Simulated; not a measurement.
The tantalum ion Ta+, 72 electrons, occupied as [Xe] 4f14 5d3 6s1 (the NIST ground configuration). Calculated with a radial shooting solver on a logarithmic mesh with Libxc functionals: scalar-relativistic Kohn-Sham, BLYP, spin-polarised, spherical densities, finite nucleus; open shells are filled with parallel spins first (spin-orbit coupling, left out, can overturn this in heavy ions); Fermi nuclear charge, rms radius 5.3507 fm.

Normalised radial functions P(r) = r R(r), r in bohr:

```
   r/bohr * 6s up (the largest magnitude, 0.659, reaches the edge; | marks zero)
 0.002314                             | *
 0.003137                             | *
 0.004217                             | *
 0.005715                             | *
 0.007746                             |  *
   0.0105                             | *
  0.01423                             | *
  0.01928                             |*
  0.02613                            *|
  0.03542                          *  |
    0.048                         *   |
  0.06505                          *  |
  0.08746                             *
   0.1185                             |   *
   0.1606                             |     *
   0.2177                             |*
   0.2951                       *     |
   0.3999                     *       |
    0.542                             |*
   0.7345                             |          *
   0.9954                             |           *
    1.349                            *|
    1.828           *                 |
    2.458  *                          |
    3.332     *                       |
    4.515               *             |
    6.119                        *    |
    8.293                            *|
```

6s up: eigenvalue -12.159 eV, 5 radial nodes at r = 0.0222, 0.0886, 0.229, 0.529, 1.32 bohr, <r> = 3.02 bohr, 90 % of the charge inside 4.38 bohr.

Run time: the run behind this took 0.33 s (wall time) on one thread (processor not recorded).
